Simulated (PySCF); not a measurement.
Ga(H)2(F)(SH2) (FGaH₄S), SMILES S.[F][GaH2] (of its parts, which are bonded in the computed structure), neutral, multiplicity 1.

Geometry: PBE-D3(BJ)/def2-SVP.

Computed with PBE-D3(BJ)/def2-SVP in PySCF.

Frequencies are harmonic and unscaled.

```json
[
 {"mode": "1", "ν (cm⁻¹)": "131", "IR (km/mol)": "28.7", "Raman (Å⁴/amu)": "2.4", "depolarisation": "0.63", "moving atoms (share of kinetic energy)": "F 58 %, S 23 %, H 13 %"},
 {"mode": "2", "ν (cm⁻¹)": "164", "IR (km/mol)": "24.2", "Raman (Å⁴/amu)": "1.2", "depolarisation": "0.28", "moving atoms (share of kinetic energy)": "S 59 %, Ga 36 %"},
 {"mode": "3", "ν (cm⁻¹)": "207", "IR (km/mol)": "18.2", "Raman (Å⁴/amu)": "1.4", "depolarisation": "0.75", "moving atoms (share of kinetic energy)": "H 93 %"},
 {"mode": "4", "ν (cm⁻¹)": "316", "IR (km/mol)": "10.8", "Raman (Å⁴/amu)": "3.1", "depolarisation": "0.66", "moving atoms (share of kinetic energy)": "H 99 %"},
 {"mode": "5", "ν (cm⁻¹)": "420", "IR (km/mol)": "80.9", "Raman (Å⁴/amu)": "20.6", "depolarisation": "0.56", "moving atoms (share of kinetic energy)": "H 79 %, F 13 %"},
 {"mode": "6", "ν (cm⁻¹)": "472", "IR (km/mol)": "6.2", "Raman (Å⁴/amu)": "17.4", "depolarisation": "0.74", "moving atoms (share of kinetic energy)": "H 96 %"},
 {"mode": "7", "ν (cm⁻¹)": "519", "IR (km/mol)": "46.8", "Raman (Å⁴/amu)": "16.0", "depolarisation": "0.75", "moving atoms (share of kinetic energy)": "H 88 %"},
 {"mode": "8", "ν (cm⁻¹)": "612", "IR (km/mol)": "59.5", "Raman (Å⁴/amu)": "5.4", "depolarisation": "0.21", "moving atoms (share of kinetic energy)": "F 69 %, Ga 20 %, H 11 %"},
 {"mode": "9", "ν (cm⁻¹)": "643", "IR (km/mol)": "198.0", "Raman (Å⁴/amu)": "8.7", "depolarisation": "0.53", "moving atoms (share of kinetic energy)": "H 95 %"},
 {"mode": "10", "ν (cm⁻¹)": "718", "IR (km/mol)": "86.9", "Raman (Å⁴/amu)": "12.2", "depolarisation": "0.74", "moving atoms (share of kinetic energy)": "H 97 %"},
 {"mode": "11", "ν (cm⁻¹)": "1152", "IR (km/mol)": "0.0", "Raman (Å⁴/amu)": "14.9", "depolarisation": "0.74", "moving atoms (share of kinetic energy)": "H 97 %"},
 {"mode": "12", "ν (cm⁻¹)": "1926", "IR (km/mol)": "74.1", "Raman (Å⁴/amu)": "235.2", "depolarisation": "0.13", "moving atoms (share of kinetic energy)": "H 99 %"},
 {"mode": "13", "ν (cm⁻¹)": "1944", "IR (km/mol)": "205.0", "Raman (Å⁴/amu)": "77.5", "depolarisation": "0.40", "moving atoms (share of kinetic energy)": "H 98 %"},
 {"mode": "14", "ν (cm⁻¹)": "2480", "IR (km/mol)": "76.5", "Raman (Å⁴/amu)": "84.0", "depolarisation": "0.12", "moving atoms (share of kinetic energy)": "H 97 %"},
 {"mode": "15", "ν (cm⁻¹)": "2627", "IR (km/mol)": "5.0", "Raman (Å⁴/amu)": "91.3", "depolarisation": "0.33", "moving atoms (share of kinetic energy)": "H 97 %"}
]
```
